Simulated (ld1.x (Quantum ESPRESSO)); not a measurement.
## Pseudopotential generation for Ni: PAW, revPBE, scalar-relativistic.

- Element: Ni
- Generator: ld1.x (Quantum ESPRESSO) 7.5
- Type: PAW
- Functional: revPBE
- Relativity: scalar-relativistic
- Frozen core: [Ar]
- Valence charge: 10
- Reference configuration: 3d7 4s0 4p0 (charge +3)
- Partial waves: 4s (bound, empty): rcut 0.70, rcutus 0.75 bohr; 4s channel at -2 Ry: rcut 0.70, rcutus 0.75 bohr; 4p (bound, empty): rcut 2.05, rcutus 2.35 bohr; 4p channel at -1.3 Ry: rcut 2.05, rcutus 2.35 bohr; 3d (bound): rcut 1.00, rcutus 1.20 bohr; 3d channel at 0.3 Ry: rcut 1.00, rcutus 1.20 bohr
- Local potential: all-electron potential smoothed inside 1.30 bohr (lloc = -1)
- Core correction: a·sin(br)/r model core, default radius (core density twice the valence density)
- Augmentation charge: PSQ, radius 0.75 bohr

All-electron outer shells of the reference configuration (revPBE, scalar-relativistic, ld1.x):

```
shell  level (eV)  outermost node (bohr)  outermost maximum (bohr)
   3p     -110.65                   0.27                      0.65
   3d      -46.95                      –                      0.62
   4s      -33.34                   0.90                      1.90
   4p      -25.42                   0.96                      2.18
```

(1) Does this generation succeed?

## Answers

(1) No. ld1.x (Quantum ESPRESSO) 7.5 stopped with "find_q: problem finding q": no Bessel wave vectors were found for the pseudised augmentation function at its matching radius. The 4s radius of 0.75 bohr lies inside the outermost node of the all-electron wave at 0.90 bohr.

The run behind this lasted 0.17 s of wall time on one thread (processor not recorded).
